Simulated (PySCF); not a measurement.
All values below come from PBE-D3(BJ)/def2-TZVP // B3LYP-D3(BJ)/def2-TZVP in PySCF 2.14.0. Gas-phase values, no solvent. One relaxed conformer stands for a flexible species; it need not be the lowest. Excitations are Tamm–Dancoff values on a coarser integration grid. The basis has no diffuse functions, so Rydberg states are missing or too high.

Reference species (SMILES): `C(=C)/C=C/OC` (C–C–C–C torsion -180°, C–C–O–C torsion 0°) (neutral, multiplicity 1).

* **S1 oscillator strength**: 0.733
* **T1 excitation (TDA)**: 3.19 eV
* **S1 excitation (TDA)**: 5.65 eV

Changed species: `O(C(=C)C=C)C` (C–C–C–O torsion 0°, C–C–O–C torsion 0°).

### Question
Give the shifts of the S1 oscillator strength, T1 excitation (TDA) and S1 excitation (TDA).

### Answer
the S1 oscillator strength falls by 0.584, to 0.149; the T1 excitation (TDA) rises by 0.04 eV, to 3.23 eV; the S1 excitation (TDA) drops by 0.56 eV, to 5.09 eV.
